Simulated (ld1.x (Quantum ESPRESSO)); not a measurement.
## Scattering properties, TM potential for Sc (Z = 21)

* Element: scandium (Sc)
* Generator: ld1.x (Quantum ESPRESSO) 7.5
* Type: norm-conserving Troullier–Martins (Kleinman–Bylander form)
* Functional: PBE
* Relativity: fully relativistic
* Frozen core: [Ar]
* Valence charge: 3
* Reference configuration: 3d2 4s1 4p0
* Partial waves: 4s (bound): rc 2.90 bohr; 4p (bound, empty): rc 4.00 bohr; 3d (bound): rc 2.30 bohr
* Local potential: all-electron potential smoothed inside 3.45 bohr (lloc = -2)
* Core correction: Bessel-smoothed model core, default radius (core density twice the valence density)

Open shells are filled in proportion to 2j + 1 (rel_dist='average').

The phase is arctan(r·u′/u) with u = r·R(r), unwrapped; energies in Ry, scanned from -2 to 5 Ry. A pole is an energy at which the radial function vanishes at the test radius. The pseudo phase is shifted by a multiple of π to meet the all-electron one at the reference energy, and phase errors are pseudo minus all-electron; the curves can meet again beyond the range given. Levels narrower than the energy grid can be missing from the lists of poles.

```json
{"channel": "s", "radius (bohr)": "4.37", "reference energy (Ry)": "-0.26", "poles, all-electron": "0.16, 2.80", "poles, pseudo": "0.15, 2.21, 3.95", "unbroken range about the reference energy with phases within 0.05 rad": "below 0.9", "phase error 1 Ry above the reference energy (rad)": "-0.021"}
{"channel": "p1/2", "radius (bohr)": "4.37", "reference energy (Ry)": "-0.09", "poles, all-electron": "0.60, 3.32", "poles, pseudo": "0.57, 2.53", "unbroken range about the reference energy with phases within 0.05 rad": "below 1.0", "phase error 1 Ry above the reference energy (rad)": "-0.031"}
{"channel": "p3/2", "radius (bohr)": "4.37", "reference energy (Ry)": "-0.09", "poles, all-electron": "0.61, 3.34", "poles, pseudo": "0.58, 2.52", "unbroken range about the reference energy with phases within 0.05 rad": "below 1.0", "phase error 1 Ry above the reference energy (rad)": "-0.031"}
{"channel": "d3/2", "radius (bohr)": "4.37", "reference energy (Ry)": "-0.10", "poles, all-electron": "-0.03, 1.48, 4.19", "poles, pseudo": "-0.03, 1.74", "unbroken range about the reference energy with phases within 0.05 rad": "below 0.3", "phase error 1 Ry above the reference energy (rad)": "+0.136"}
{"channel": "d5/2", "radius (bohr)": "4.37", "reference energy (Ry)": "-0.10", "poles, all-electron": "-0.03, 1.48, 4.20", "poles, pseudo": "-0.03, 1.74", "unbroken range about the reference energy with phases within 0.05 rad": "below 0.3", "phase error 1 Ry above the reference energy (rad)": "+0.136"}
```

Phases in the p3/2 channel:

```tsv
E (Ry)	all-electron	pseudo
-2.00	1.399	1.398
-1.76	1.385	1.385
-1.52	1.368	1.367
-1.28	1.346	1.345
-1.04	1.314	1.313
-0.80	1.265	1.264
-0.56	1.176	1.174
-0.32	0.954	0.953
-0.08	0.011	0.011
0.16	-1.180	-1.184
0.40	-1.464	-1.472
0.64	-1.582	-1.596
0.88	-1.663	-1.691
1.12	-1.746	-1.816
1.36	-1.871	-2.152
1.60	-2.186	-3.794
1.84	-3.426	-4.443
2.08	-4.281	-4.595
2.32	-4.495	-4.668
2.56	-4.586	-4.719
2.80	-4.639	-4.764
3.04	-4.677	-4.814
3.28	-4.706	-4.888
3.52	-4.732	-5.045
3.76	-4.758	-5.734
4.00	-4.786	-7.302
4.24	-4.821	-7.615
4.48	-4.870	-7.716
4.72	-4.956	-7.768
4.96	-5.169	-7.802
```

Timing: the run behind this took 1.7 s of wall time on one thread (processor not recorded).
